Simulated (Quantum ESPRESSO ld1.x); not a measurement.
The run below uses ld1.x (Quantum ESPRESSO 7.5).

```
 &input
    atom='Np',
    iswitch=1,
    rel=2,
    dft='PZ',
    config='[Kr] 4d10 4f14 5s2',
    rel_dist='average',
    verbosity='high',
    lsmall=.true.,
    prefix='ld1',
    max_out_wfc=37,
    file_charge='ld1.rho',
 /
```

Command: `OMP_NUM_THREADS=1 ld1.x < ld1.in > ld1.out`

It prints, in part:

```
     Program LD1 v.7.5 starts

     --------------------------- All-electron run ----------------------------

     dirac relativistic calculation

     atomic number is 93.00
     dft =PZ   lsd =0 sic =0 latt =0  beta=0.20 tr2=1.0E-14
     Exchange-correlation= PZ
                           (   1   1   0   0   0   0   0)
     mesh =2143 r(mesh) =  99.82319 a.u. xmin = -8.00 dx = 0.00800
     1 Ry =  13.60569312 eV, c = 137.03599908

     n l j   nl                  e(Ry)          e(Ha)          e(eV)
     Spin orbit split results
     1 0 0.5 1S 1( 2.00)   -8803.627312169   -4401.813656084-119779.4515786
     2 0 0.5 2S 1( 2.00)   -1705.271483492    -852.635741746 -23201.4004958
     2 1 0.5 2P 1( 2.00)   -1647.550969041    -823.775484521 -22416.0728893
     2 1 1.5 2P 1( 4.00)   -1350.485423738    -675.242711869 -18374.2902425
     3 0 0.5 3S 1( 2.00)    -480.155550550    -240.077775275  -6532.8490721
     3 1 0.5 3P 1( 2.00)    -453.975555632    -226.987777816  -6176.6520953
     3 1 1.5 3P 1( 4.00)    -385.100193369    -192.550096685  -5239.5550526
     4 0 0.5 4S 1( 2.00)    -169.345009940     -84.672504970  -2304.0562372
     4 1 0.5 4P 1( 2.00)    -157.487109155     -78.743554578  -2142.7212780
     4 1 1.5 4P 1( 4.00)    -138.996600517     -69.498300259  -1891.1450918
     3 2 1.5 3D 1( 4.00)    -343.924257326    -171.962128663  -4679.3279027
     3 2 2.5 3D 1( 6.00)    -329.994746637    -164.997373319  -4489.8072549
     4 2 1.5 4D 1( 4.00)    -120.170618935     -60.085309468  -1635.0045636
     4 2 2.5 4D 1( 6.00)    -116.720199934     -58.360099967  -1588.0592216
     4 3 2.5 4F 1( 6.00)     -91.985052406     -45.992526203  -1251.5203949
     4 3 3.5 4F 1( 8.00)     -91.045275284     -45.522637642  -1238.7340758
     5 0 0.5 5S 1( 2.00)     -80.974943894     -40.487471947  -1101.7202373
     Averaged results
     1 0     1S 1( 2.00)   -8803.627312169   -4401.813656084-119779.4515786
     2 0     2S 1( 2.00)   -1705.271483492    -852.635741746 -23201.4004958
     2 1     2P 1( 6.00)   -1449.507272173    -724.753636086 -19721.5511247
     3 0     3S 1( 2.00)    -480.155550550    -240.077775275  -6532.8490721
     3 1     3P 1( 6.00)    -408.058647457    -204.029323728  -5551.9207335
     4 0     4S 1( 2.00)    -169.345009940     -84.672504970  -2304.0562372
     4 1     4P 1( 6.00)    -145.160103397     -72.580051698  -1975.0038205
     3 2     3D 1(10.00)    -335.566550913    -167.783275456  -4565.6155141
     4 2     4D 1(10.00)    -118.100367535     -59.050183767  -1606.8373584
     4 3     4F 1(14.00)     -91.448036908     -45.724018454  -1244.2139269
     5 0     5S 1( 2.00)     -80.974943894     -40.487471947  -1101.7202373

     final scf error:  9.0E-16 reached in  26 iterations

     Etot =  -56863.594815 Ry,  -28431.797407 Ha, -773668.620922 eV

     Ekin =   70356.456410 Ry,   35178.228205 Ha,  957248.355130 eV
     Encl = -143183.240729 Ry,  -71591.620365 Ha,-1948107.233716 eV
     Eh   =   16839.901893 Ry,    8419.950947 Ha,  229118.537384 eV
     Exc  =    -876.712389 Ry,    -438.356194 Ha,  -11928.279720 eV

     normalization and overlap integrals

     s(1S/1S) =  1.000000  <r> =   0.0134  <r2> =    0.0003  r(max) =   0.0079
     LC norm =  0.86914006 + SC norm =  0.13085994 =  1.00000000
     s(2S/2S) =  1.000000  <r> =   0.0556  <r2> =    0.0037  r(max) =   0.0476
     LC norm =  0.96908649 + SC norm =  0.03091351 =  1.00000000
     s(2P/2P) =  1.000000  <r> =   0.0449  <r2> =    0.0026  r(max) =   0.0346
     LC norm =  0.96896805 + SC norm =  0.03103195 =  1.00000000
     s(2P/2P) =  1.000000  <r> =   0.0553  <r2> =    0.0037  r(max) =   0.0429
     LC norm =  0.97388372 + SC norm =  0.02611628 =  1.00000000
     s(3S/3S) =  1.000000  <r> =   0.1446  <r2> =    0.0241  r(max) =   0.1347
     LC norm =  0.98934929 + SC norm =  0.01065071 =  1.00000000
     s(3P/3P) =  1.000000  <r> =   0.1357  <r2> =    0.0216  r(max) =   0.1244
     LC norm =  0.98939351 + SC norm =  0.01060649 =  1.00000000
     s(3P/3P) =  1.000000  <r> =   0.1543  <r2> =    0.0277  r(max) =   0.1425
     LC norm =  0.99084302 + SC norm =  0.00915698 =  1.00000000
     s(4S/4S) =  1.000000  <r> =   0.3118  <r2> =    0.1098  r(max) =   0.2974
     LC norm =  0.99605114 + SC norm =  0.00394886 =  1.00000000
     s(4P/4P) =  1.000000  <r> =   0.3095  <r2> =    0.1091  r(max) =   0.2951
     LC norm =  0.99614827 + SC norm =  0.00385173 =  1.00000000
     s(4P/4P) =  1.000000  <r> =   0.3447  <r2> =    0.1348  r(max) =   0.3274
     LC norm =  0.99669497 + SC norm =  0.00330503 =  1.00000000
     s(3D/3D) =  1.000000  <r> =   0.1328  <r2> =    0.0207  r(max) =   0.1094
     LC norm =  0.99094283 + SC norm =  0.00905717 =  1.00000000
     s(3D/3D) =  1.000000  <r> =   0.1383  <r2> =    0.0223  r(max) =   0.1139
     LC norm =  0.99130214 + SC norm =  0.00869786 =  1.00000000
     s(4D/4D) =  1.000000  <r> =   0.3389  <r2> =    0.1320  r(max) =   0.3146
     LC norm =  0.99688906 + SC norm =  0.00311094 =  1.00000000
     s(4D/4D) =  1.000000  <r> =   0.3490  <r2> =    0.1398  r(max) =   0.3248
     LC norm =  0.99701812 + SC norm =  0.00298188 =  1.00000000
     s(4F/4F) =  1.000000  <r> =   0.3315  <r2> =    0.1272  r(max) =   0.2724
     LC norm =  0.99733398 + SC norm =  0.00266602 =  1.00000000
     s(4F/4F) =  1.000000  <r> =   0.3362  <r2> =    0.1306  r(max) =   0.2768
     LC norm =  0.99738591 + SC norm =  0.00261409 =  1.00000000
     s(5S/5S) =  1.000000  <r> =   0.5990  <r2> =    0.3998  r(max) =   0.5918
     LC norm =  0.99841925 + SC norm =  0.00158075 =  1.00000000

     LC charge = 61.24313925 + SC charge =  0.75686075 = 62.00000000

     ------------------------ End of All-electron run ------------------------
```

Run on one thread of a shared host, so times are rough (Intel(R) Xeon(R) Processor @ 2.60GHz): 0.61 s of CPU time, 1.1 s wall, 26 iterations on 2143 mesh points.
